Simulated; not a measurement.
Species: C₉H₉BS, SMILES `CB1C=CC=C1c1cccs1` with one electron removed (charge 1, multiplicity 2).

Task: Give a relaxed geometry from PBE0-D3(BJ)/def2-SVP.

Result: This is not unique; one that fits is the end point of this relaxation, one of several conformers (outside a Z-matrix the atoms follow the SMILES, hydrogens last).
Cartesian coordinates (Å) in one orientation:
```xyz
20

C     -1.832    -1.565     0.664
B     -1.585    -0.070     0.373
C     -2.610     1.122     0.380
C     -1.939     2.263    -0.016
C     -0.548     2.024    -0.261
C     -0.197     0.678    -0.039
C      1.090     0.157    -0.163
C      1.511    -1.177     0.063
C      2.871    -1.364    -0.142
C      3.509    -0.183    -0.528
S      2.468     1.145    -0.637
H     -1.412    -2.220    -0.118
H     -2.892    -1.816     0.801
H     -1.303    -1.838     1.598
H     -3.676     1.116     0.616
H     -2.387     3.253    -0.136
H      0.142     2.812    -0.579
H      0.822    -1.963     0.370
H      3.397    -2.312    -0.021
H      4.571    -0.060    -0.751
```
